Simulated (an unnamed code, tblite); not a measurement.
Complexes of Mo with 0 d electrons: gap (eV) at several levels, gas phase, relaxed structures; the unnamed code, xTB through tblite. Core potentials for Mo in the def2 sets, no spin–orbit coupling. Names give formal oxidation states. The structures are stationary points that may keep the symmetry of their start. Remarks come from the PBE and PBE0 runs and from stability tests at other levels; not every state was tested.

| species | state | geometry | GFN1-xTB | PBE-D4/def2-TZVP | r2SCAN-D4/def2-TZVP | PBE0-D4/def2-SVP | PBE0-D4/def2-TZVP | remarks |
| --- | --- | --- | --- | --- | --- | --- | --- | --- |
| MoNF3 | singlet | PBE-D4/def2-SVP | 3.17 | 4.11 | 4.52 | 6.61 | 6.61 | restricted SCF unstable in HF |
| MoN(OH)3 (MoNO3H3) | singlet | B3LYP-D4/def2-SVP | 3.74 | 4.62 | 5.02 | 7.08 | 7.03 | restricted SCF unstable in HF |
| MoNCl3 | singlet | B3LYP-D4/def2-SVP | 2.67 | 3.10 | 3.41 | 5.16 | 5.17 | restricted SCF unstable in HF |
| MoO2(NH2)2 (MoN2O2H4) | singlet | PBE0-D4/def2-SVP | 4.15 | 3.71 | 4.09 | 5.88 | 5.91 | – |
| MoO2Cl2 (MoCl2O2) | singlet | PBE-D4/def2-SVP | 4.45 | 3.72 | 4.08 | 5.97 | 5.94 | restricted SCF unstable in HF |
| MoO2(NHtBu)2 (C8H20MoN2O2) | singlet | PBE-D4/def2-SVP | 3.56 | 2.91 | 3.23 | 4.96 | 4.97 | – |
| MoN(NH2)3 (MoN4H6) | singlet | PBE-D4/def2-SVP | 3.52 | 3.96 | 4.31 | 6.11 | 6.04 | restricted SCF unstable in HF |

Task: Estimate the column for PBE-D4/def2-SVP.

Result: MoNF3 4.09; MoN(OH)3 (MoNO3H3) 4.67; MoNCl3 3.09; MoO2(NH2)2 (MoN2O2H4) 3.69; MoO2Cl2 (MoCl2O2) 3.75; MoO2(NHtBu)2 (C8H20MoN2O2) 2.91; MoN(NH2)3 (MoN4H6) 4.00.

Over the 7 species that have every level, the mean is 3.61 at GFN1-xTB, 3.74 at PBE-D4/def2-SVP, 3.73 at PBE-D4/def2-TZVP, 4.10 at r2SCAN-D4/def2-TZVP, 5.97 at PBE0-D4/def2-SVP, 5.95 at PBE0-D4/def2-TZVP. Orbital gaps grow with the share of exact exchange and aren't one observable across functionals.

Run times: PBE0-D4/def2-SVP relaxation in the unnamed code (9 atoms), 20 s on 2 threads. Each time covers all that its run computed. The hosts were shared, so the times are rough. The unnamed code was a development build.
